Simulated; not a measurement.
trans-[Co(NH3)2(acac)2]+ (C10H20CoN2O4⁺). Charge 1, multiplicity 1. Geometry r2SCAN-D4/def2-SVP.

Cartesian coordinates in Å:
```
Co 0.001 -0.001 0.000
N -1.239 1.485 0.217
H -1.490 1.912 -0.680
H -0.821 2.211 0.804
H -2.102 1.160 0.662
N 1.240 -1.486 -0.217
H 1.497 -1.909 0.680
H 2.100 -1.164 -0.670
H 0.817 -2.215 -0.798
O -1.051 -1.053 1.156
C -0.766 -1.314 2.377
C -1.698 -2.279 3.047
C 0.316 -0.758 3.085
C 1.146 0.253 2.566
C 2.184 0.904 3.432
O 1.089 0.701 1.368
H -1.428 -2.463 4.095
H -2.727 -1.889 2.995
H -1.699 -3.232 2.493
H 0.461 -1.061 4.123
H 2.193 0.498 4.451
H 1.997 1.989 3.471
H 3.177 0.775 2.973
O 1.053 1.051 -1.156
C 0.766 1.315 -2.377
C 1.700 2.278 -3.048
C -0.318 0.761 -3.083
C -1.146 -0.252 -2.566
C -2.186 -0.901 -3.432
O -1.088 -0.702 -1.369
H 1.413 2.484 -4.086
H 1.729 3.219 -2.476
H 2.722 1.868 -3.025
H -0.465 1.066 -4.120
H -2.201 -0.488 -4.448
H -3.177 -0.780 -2.967
H -1.995 -1.985 -3.479
```

The 6-31G sets use Cartesian d functions. B3LYP takes the VWN-RPA correlation. Single mean-field runs in def2-TZVP are fitted with def2-universal-jkfit. The restricted singlet is unstable towards broken spin symmetry in Hartree–Fock (as tested in another run); at HF/def2-TZVP, r2SCAN-D4/def2-TZVP, r2SCANh-D4/def2-TZVP, B3LYP-D4/6-31G and others this wasn't settled.

Problem. Estimate the orbital energies around the gap (eV) with HF/def2-TZVP, r2SCAN-D4/def2-TZVP, r2SCANh-D4/def2-TZVP, B3LYP-D4/6-31G, ωB97M-V/def2-TZVP.

Solution. 
```tsv
orbital	HF/def2-TZVP	r2SCAN-D4/def2-TZVP	r2SCANh-D4/def2-TZVP	B3LYP-D4/6-31G	ωB97M-V/def2-TZVP
HOMO−9	-17.27	-12.01	-12.56	-12.82	-15.72
HOMO−8	-17.11	-11.74	-12.45	-12.80	-15.53
HOMO−7	-17.00	-10.81	-11.37	-11.63	-15.22
HOMO−6	-16.92	-10.78	-11.36	-11.56	-14.78
HOMO−5	-16.62	-10.21	-11.20	-11.52	-14.43
HOMO−4	-16.22	-10.00	-10.77	-11.16	-14.42
HOMO−3	-15.61	-9.67	-10.53	-10.84	-14.40
HOMO−2	-15.07	-9.34	-10.44	-10.74	-13.47
HOMO−1	-12.66	-9.33	-9.75	-9.84	-12.34
HOMO	-12.60	-8.82	-9.43	-9.55	-12.18
LUMO	-0.89	-6.16	-5.66	-5.00	-2.82
LUMO+1	-0.75	-6.04	-5.58	-4.93	-2.77
LUMO+2	-0.50	-5.40	-5.07	-4.72	-2.58
LUMO+3	0.45	-5.38	-5.07	-4.68	-2.56
LUMO+4	1.07	-3.16	-2.92	-2.65	-1.69
LUMO+5	1.08	-2.59	-2.30	-2.61	-0.92
```

Timing: 5 timed runs behind this (inputs of 37 atoms) took 3.8 to 13 s of wall time each (median 5 s), on one NVIDIA H100 GPU, with 2 threads of AMD EPYC 7R13. Among them: B3LYP-D4/6-31G single point, 4.5 s; r2SCAN-D4/def2-TZVP single point, 5 s; r2SCANh-D4/def2-TZVP single point, 5.5 s; wB97M-V/def2-TZVP single point, 13 s. Launch command: `dft run in.yaml --threads 2 --pin off --events-out ev --progress --plain --max-ram 22528MiB --backend cuda --devices 0, --max-vram 18GiB`. Each time covers all that its run computed. The hosts and some GPUs were shared, and the program was a development build.
